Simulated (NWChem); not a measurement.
|  | SMILES | formula | geometry optimised at |
|---|---|---|---|
| A | Cl[SiH](Cl)I | SiHICl2 | PBE0/def2-SVP |
| B | [F][Zn][Cl] | ZnClF | PBE0/def2-SVP |
| C | [NH2][GaH][OH] | GaNH4O | PBE0/def2-SVP |
| D | [InH]([OH])[NH2] | InNH4O | PBE0/def2-SVP |

Task: Rank by vertical ionisation energy (ΔSCF), lowest first, as NWChem gives it at PBE/def2-SVP; def2 core potentials past Kr. Flexible species stand in one conformer each, which need not be the lowest.

Result: D (8.81 eV), C (9.29 eV), A (9.88 eV), B (11.23 eV)
